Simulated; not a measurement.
Problem. Species: Fm38+. Configuration: [Kr] 4d10 4f14 5s2. Method: non-relativistic Kohn-Sham, PBE, spin-polarised, spherical densities, point nucleus; relativity is left out, which matters for an element this heavy; computed with a radial shooting solver on a logarithmic mesh with Libxc functionals. Some entries of the table are withheld. Estimate them.

| orbital | occ. | eigenvalue (hartree) | <1/r> (bohr^-1) |
|---|---|---|---|
| 1s | 2 | -4437.131 | 99.44 |
| 2s | 2 | -820.9604 | 23.68 |
| 2p | 6 | -798.0911 | 23.72 |
| 3s | 2 | -245.8725 | (1) |
| 3p | 6 | (2) | 9.385 |
| 3d | 10 | -213.3176 | (3) |
| 4s | 2 | -96.18455 | 4.400 |
| 4p | 6 | -90.75195 | 4.334 |
| 4d | 10 | -80.61678 | 4.209 |
| 4f | 14 | (4) | 4.023 |
| 5s | 2 | -50.21295 | 2.377 |

Solution. 
(1) 3s <1/r> (bohr^-1): 9.415
(2) 3p eigenvalue (hartree): -234.5037
(3) 3d <1/r> (bohr^-1): 9.346
(4) 4f eigenvalue (hartree): -66.54706

Timing: the run behind this took 0.16 s of wall time on one thread (processor not recorded).
